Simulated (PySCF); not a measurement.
Here is a job for PySCF.
```python
from pyscf import gto, scf, dft

mol = gto.M(
    atom='''
F    -1.09933277   -0.18974845    0.05097832
B    -0.01799801    0.56075196   -0.01779468
F     1.10933166   -0.12178042   -0.04109239
''',
    basis='pcseg-1',
    spin=1,
    verbose=4,
)

mf = dft.UKS(mol)
mf.xc = 'pw6b95'
mf.kernel()
mf.analyze()
```

**Question.** What does this run give for the number of basis functions, <S^2>, dipole moment, total energy, HOMO energy, nuclear repulsion energy?

**Answer.** 
```json
{
 "number_of_basis_functions": "42",
 "<S^2>": "0.751",
 "dipole_moment": "0.69 D",
 "total_energy": "-224.7644 Eh",
 "HOMO energy": "-7.70 eV",
 "nuclear_repulsion_energy": "55.5145 Eh"
}
```

These values belong to the state on which the SCF converged, which isn't shown to be the lowest.
